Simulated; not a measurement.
Basis-set extrapolation for `O[SiH2]C[SiH2]Cl` (PBE0-D4/def2-TZVP geometry, frozen core). Multiplicity 1, RHF reference.

```
                       def2-TZVPP    def2-QZVPP
                 HF  -1154.377393  -1154.414192
    MP2 correlation     -0.853220     -0.923026
CCSD(T) correlation     -0.947460       not run
```

Energies in hartree. Use E(X) = E(∞) + A·exp(−7.88·√X) for Hartree–Fock and E(X) = E(∞) + B·X^(−2.97) for correlation, with X = 3 and 4, and add CCSD(T) minus MP2 of the smaller set to the MP2 limit.

Problem. What is the CCSD(T) energy at the basis-set limit?

Solution. HF limit: -1154.414192 + (-0.036799) × 0.13774 = -1154.41926. MP2 limit: -0.923026 + (-0.069806) × 0.74074 = -0.97473. Higher-order term: -0.947460 − (-0.853220) = -0.09424. Total: -1155.48823 hartree, 102.5 kcal/mol below CCSD(T)/def2-TZVPP.

Wall-clock times of runs on this molecule (12 atoms): PBE0-D4/def2-TZVPP single point, 5.5 s; CCSD(T)/def2-TZVPP single point, 4.1 min. They ran on 4 threads of Arm Neoverse V2. The hosts were shared with other jobs. The program was a development build.
